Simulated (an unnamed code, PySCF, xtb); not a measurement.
Gas-phase reaction R1 → P1, each structure at its B3LYP-D3(BJ)/def2-TZVP stationary point, reached from a drawn start; harmonic modes at that level show minima.
P1, CH4O2 (SMILES OCO) (charge 0, multiplicity 1):
```xyz
7

O     -1.0448     0.5587     0.3164
C     -0.0886    -0.4028    -0.0564
O      1.1985     0.1405    -0.2184
H     -1.1009     1.2165    -0.3875
H     -0.3268    -0.8640    -1.0180
H     -0.1172    -1.1557     0.7352
H      1.4797     0.5069     0.6289
```
R1, CH4O2 (SMILES C=O.O) (charge 0, multiplicity 1):
```xyz
7

C     -0.06231     0.03855     1.26888
O      1.13921     0.06919     1.27776
H     -0.62508    -0.91054     1.34229
H     -0.67387     0.95525     1.19316
O     -0.22703     0.14645    -1.54715
H     -0.25379    -0.53501    -2.22674
H      0.70287     0.23602    -1.30820
```

P less R. No zero-point or thermal terms. One arrangement of each flexible species, with no search for the lowest. No counterpoise correction.

Cores are frozen in the correlated methods. CBS: X⁻³ extrapolation of the correlation energy, Hartree–Fock from the larger set.

Codes used: unnamed code (Gaussian basis) for Hartree–Fock, density functionals and correlated methods; PySCF for the D3/D4 terms; xtb for the GFN methods. No computed number here is a measurement.

The comparison value is -0.497 eV (CCSD(T)/CBS(aug-cc-pVTZ, aug-cc-pVQZ)). It is a level with limits of its own, not the exact answer.

Task: Order these levels by how close they come to the comparison value for the reaction energy, closest first: GFN2-xTB, HF/aug-cc-pVQZ, HF/aug-cc-pVDZ, PBE-D3(BJ)/def2-TZVPPD, B97M-V/def2-TZVPPD. Give each level's value less the comparison value.

Result: B97M-V/def2-TZVPPD (0.003 eV), PBE-D3(BJ)/def2-TZVPPD (-0.050 eV), HF/aug-cc-pVDZ (0.088 eV), HF/aug-cc-pVQZ (0.098 eV), GFN2-xTB (-0.795 eV)

The unnamed code is a program for electronic structure.
